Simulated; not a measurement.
Consider the substitution at a C–N bond: `CNC(C)C` + `[OH][SnH2][F]` → `CC(C)[O][SnH2][F]` + CH₃NH₂.

Gas-phase electronic energies from the program, PBE0-D4/def2-TZVP geometries. CCSD(T)/CBS is the MP2 limit (def2-TZVPP, def2-QZVPP) plus CCSD(T) − MP2 in def2-TZVPP, frozen cores. Functionals use def2-TZVPP. B3LYP here is the variant with VWN-RPA as its local correlation; programs differ in this. Elements past krypton have def2 core potentials. For Sn outer-core shells are correlated without core-valence functions, which leaves a few kJ/mol of doubt a bond. One conformer a species, not always the lowest.

`CNC(C)C`:

Z-matrix (Å, degrees):
```
C
N 1 1.445
H 1 1.101 2 115.4
H 1 1.092 2 109.4 3 121.7
H 1 1.094 2 109.2 3 -121.1
C 2 1.454 1 115.5 3 61.2
H 2 1.014 1 110.4 3 -63.7
C 6 1.527 2 114.6 1 -62.3
C 6 1.518 2 108.7 1 173.0
H 6 1.098 2 106.0 1 56.8
H 8 1.093 6 111.0 2 177.9
H 8 1.092 6 111.9 2 57.7
H 8 1.095 6 110.4 2 -62.7
H 9 1.095 6 110.4 2 64.4
H 9 1.091 6 110.6 2 -55.1
H 9 1.092 6 111.2 2 -176.3
```

`[OH][SnH2][F]`:

Z-matrix (Å, degrees):
```
Sn
F 1 1.922
O 1 1.948 2 105.3
H 1 1.692 2 107.5 3 112.7
H 1 1.701 2 104.3 3 -117.9
H 3 0.960 1 114.0 2 -61.1
```

`CC(C)[O][SnH2][F]`:

```xyz
15

C     1.771    0.680    0.597
C     0.359    0.426    0.112
C    -0.671    0.654    1.202
O     0.304   -0.917   -0.352
Sn   -0.996   -1.476   -1.683
F    -2.720   -1.388   -0.829
H     1.878    1.705    0.958
H     2.010   -0.004    1.415
H     2.489    0.516   -0.208
H     0.149    1.119   -0.720
H    -0.631    1.684    1.564
H    -0.477   -0.018    2.042
H    -1.682    0.456    0.839
H    -1.087   -0.324   -2.932
H    -0.697   -3.111   -2.003
```

CH₃NH₂:

Cartesian coordinates in Å:
```
C -0.268 0.237 0.442
N 0.589 -0.091 -0.685
H -1.005 -0.533 0.712
H -0.812 1.159 0.227
H 0.350 0.430 1.322
H 0.036 -0.263 -1.515
H 1.111 -0.938 -0.502
```

```json
{"level": "PBE-D4", "ΔE (kJ/mol)": "13.2"}
{"level": "r2SCAN-D4", "ΔE (kJ/mol)": "12.2"}
{"level": "PBE0-D4", "ΔE (kJ/mol)": "14.9"}
{"level": "B3LYP", "ΔE (kJ/mol)": "10.6"}
```

Task: What does CCSD(T)/CBS give? (An estimate is asked.)

Result: Computed: +12.5 kJ/mol. The listed levels differ from it by 0.7, -0.3, 2.4, -1.9 kJ/mol.

Largest T1 diagnostic among the species: 0.014.

In def2-TZVPP, CCSD(T) changes the Hartree–Fock value by +4.3 kJ/mol (the triples alone add −0.2 kJ/mol) and MP2 changes it by +8.2 kJ/mol.

CCSD(T)/CBS has its own doubt, a few kJ/mol and more with outer-core shells, so smaller differences from it don't rank the levels.

Wall-clock times of runs on species here (6 to 16 atoms): PBE-D4/def2-TZVPP single point (4 runs), 1.1 to 14 s each on 2 to 4 threads, plus one NVIDIA H100 GPU for one of the runs; r2SCAN-D4/def2-TZVPP single point (4 runs), 2.1 to 12 s each on 2 to 4 threads, plus one NVIDIA H100 GPU for one of the runs; CCSD(T)/def2-TZVPP single point (4 runs), 4.6 s to 9.6 min each on 2 to 4 threads, plus one NVIDIA H100 GPU for 2 of the runs; PBE0-D4/def2-TZVP vibrational analysis (3 runs), 25 s to 3.5 min each on 2 to 4 threads. The processor was AMD EPYC 7R13 (where recorded). Some hosts and some GPUs were shared, so the times are rough. The program was a development build.
